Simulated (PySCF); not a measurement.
Species: C7H16N2Si.
Numbering: `[CH3:1][C@H:2]1[CH2:3][CH2:4][N:5]([SiH3:6])[N:7]1[CH:8]1[CH2:9][CH2:10]1`

NICS = −σ at a ghost point: NICS(0) at the centroid of the ring atoms, NICS(1) 1 Å to either side along the normal of their mean plane, zz for the tensor component along that normal. Level: GIAO B3LYP/pcSseg-1 (PySCF, non-relativistic, gas phase) on the PBE0-D3(BJ)/def2-SVP geometry, one conformer.

Rings: 1. C2–C3–C4–N5–N7; 2. C8–C9–C10.

```json
{"set": "P", "NICS(0)": "-8.4", "NICS(1), two faces": "-4.3 / -3.4", "NICS(1)zz, two faces": "-9.7 / -8.3"}
{"set": "Q", "NICS(0)": "-41.0", "NICS(1), two faces": "-7.5 / -9.4", "NICS(1)zz, two faces": "-17.1 / -23.9"}
```

**Question.** Which set (ppm) belongs to which ring?

**Answer.** P = 1, Q = 2.
- 1 (5-membered ring with 2 N; formal bonds all single): mean NICS(1)zz -9.0 ppm, shielded. C2, C3, C4 have four or more neighbours, so the value isn't read as a sign of a π ring current.
- 2 (3-membered carbocycle; formal bonds all single): mean NICS(1)zz -20.5 ppm, shielded. C8, C9, C10 have four or more neighbours, and the NICS criterion for π rings isn't applied.

**Question.** How do the rings differ in shape?

**Answer.** 
```
ring                   bond lengths (Å)  rms pucker (Å)  HOMA  nearest outside atom to a NICS(1) probe (Å)
   1  1.543, 1.542, 1.460, 1.412, 1.468            0.16     –                                hydrogen 1.47
   2                1.497, 1.501, 1.494            0.00     –                                hydrogen 1.44
```

On an Arm Neoverse V1 with one thread (shared host), this took 74 s wall and 1.3 GiB of memory at its peak. This is the whole shielding run at B3LYP/pcSseg-1, SCF included.
